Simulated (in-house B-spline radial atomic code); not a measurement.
Successive ionisation energies of radon; each step leads to the configuration of the next row (after the last: bare). NIST's values go from ground level to ground level; the uncertainty of those that are theory runs from under 0.1 % in few-electron ions to several per cent in heavy many-electron ones. Computed with a B-spline radial code for spherical atoms: non-relativistic Hartree-Fock, average of the configuration, point nuclei.

This level leaves out relativity, spin-orbit splitting included, which matters for heavy ions.

```tsv
ion	configuration	ionisation energy (eV)	tabulated value (eV)	tabulated kind	computed minus tabulated (eV)	highest orbital	largest mean radius (bohr)
Rn73+	[Ne] 3s2 3p1	8809.0	9780	tabulated theory	-971	3p	0.16964
Rn74+	[Ne] 3s2	9085.8	10120	tabulated theory	-1034	3s	0.16913
Rn75+	[Ne] 3s1	9230.1	10290	tabulated theory	-1060	3s	0.16855
Rn76+	[He] 2s2 2p6	21445.6	21770	tabulated theory	-324	2p	0.072541
Rn77+	[He] 2s2 2p5	21829.9	22160	tabulated theory	-330	2p	0.072284
Rn78+	[He] 2s2 2p4	?	?	tabulated theory	?	?	?
Rn79+	[He] 2s2 2p3	?	?	tabulated theory	?	?	?
Rn80+	[He] 2s2 2p2	22999.5	26310	tabulated theory	-3310	2p	0.071521
Rn81+	[He] 2s2 2p1	23395.0	26830	tabulated theory	-3435	2p	0.07127
Rn82+	[He] 2s2	23886.3	27490	tabulated theory	-3604	2s	0.071021
Rn83+	[He] 2s1	24232.6	27903.1	tabulated theory	-3670	2s	0.07079
Rn84+	1s2	?	?	tabulated theory	?	?	?
Rn85+	1s1	100627.7	112842.2	tabulated theory	-12214	1s	0.017442
```

Question: Fill in the row of Rn78+.

Answer: ionisation energy (eV): 22217.0; tabulated value (eV): 22600; computed minus tabulated (eV): -383; highest orbital: 2p; largest mean radius (bohr): 0.072028.

Question: Fill in the row of Rn79+.

Answer: ionisation energy (eV): 22606.9; tabulated value (eV): 22990; computed minus tabulated (eV): -383; highest orbital: 2p; largest mean radius (bohr): 0.071774.

Question: Fill in the row of Rn84+.

Answer: ionisation energy (eV): 99168.1; tabulated value (eV): 110846.3; computed minus tabulated (eV): -11678; highest orbital: 1s; largest mean radius (bohr): 0.017518.

Question: Where is the largest jump?

Answer: From Rn83+ to Rn84+, by a factor of 4.09 (24233 to 99168 eV); the highest orbital goes from 2s to 1s.

Time and hardware: 13 timed runs behind this needed 0.01 to 0.08 s of wall time each (median 0.03 s), on one thread (processor not recorded).
